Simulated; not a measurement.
All-electron atom: Np2+ in [Rn] 5f5.

Method: Dirac Kohn-Sham, AM05, spin-unpolarised, spherical densities, finite nucleus; open shells are shared between the two j in proportion to 2j + 1; Fermi nuclear charge, rms radius 5.7436 fm; computed with a radial shooting solver on a logarithmic mesh with Libxc functionals.

Energy parts (hartree):
| part | energy |
|---|---|
| total | -28845.6978 |
| kinetic | 35468.9133 |
| electron-nucleus | -74556.1424 |
| Hartree | 10715.7497 |
| exchange-correlation | -474.2183 |

Orbitals (lengths in bohr, moments of r in powers of bohr):
orbital     occ.  eigenvalue (hartree)      <r^2>  small-component weight
1s1/2          2             -4360.786  0.0002545                1.30e-01
2s1/2          2             -818.2155   0.003740                3.08e-02
2p1/2          2             -790.2930   0.002567                3.10e-02
2p3/2          4             -642.0495   0.003730                2.61e-02
3s1/2          2             -207.5354    0.02420                1.06e-02
3p1/2          2             -194.6160    0.02169                1.06e-02
3p3/2          4             -160.3674    0.02780                9.12e-03
3d3/2          4             -139.6079    0.02082                9.02e-03
3d5/2          6             -132.6920    0.02244                8.66e-03
4s1/2          2             -53.45248     0.1120                3.86e-03
4p1/2          2             -47.57533     0.1114                3.77e-03
4p3/2          4             -38.58918     0.1388                3.20e-03
4d3/2          4             -29.14901     0.1378                3.00e-03
4d5/2          6             -27.50038     0.1464                2.86e-03
4f5/2          6             -15.07468     0.1392                2.52e-03
4f7/2          8             -14.64092     0.1435                2.47e-03
5s1/2          2             -12.21644     0.4781                1.26e-03
5p1/2          2              -9.90579     0.5180                1.16e-03
5p3/2          4              -7.74269     0.6468                9.67e-04
5d3/2          4              -4.34484     0.8189                7.70e-04
5d5/2          6              -4.02433     0.8751                7.26e-04
6s1/2          2              -2.20384      2.359                2.99e-04
6p1/2          2              -1.54171      2.973                2.37e-04
6p3/2          4              -1.20009      3.923                1.79e-04
5f5/2    2.14286              -0.54064      2.560                3.10e-04
5f7/2    2.85714              -0.50738      2.753                2.93e-04

The highest occupied level is 5f7/2 at -13.807 eV. The electron density at the nucleus is 6.735e+06 e/bohr^3. For comparison, the ionisation energy in NIST's Atomic Spectra Database is 19.7 eV (semi-empirical). In exact Kohn-Sham theory the highest level is minus the ionisation energy, but local and semilocal functionals leave it too shallow, through self-interaction and a potential that decays too fast; potentials with the right tail come closer. The density falls to 0.001 e/bohr^3 at r = 3.80 bohr. Summed over all electrons, <r^2> = 57.68 bohr^2, which gives a Langevin (diamagnetic) susceptibility term of -45.7 x 10^-6 cm^3/mol.

Run on one thread of a shared host, so times are rough (Arm Neoverse V2): 0.19 s of CPU time, 0.19 s wall, 15 iterations on 2299 mesh points.

Beside tabulated values, note that spin-unpolarised runs miss the spin-polarisation part of the exchange energy of open shells.
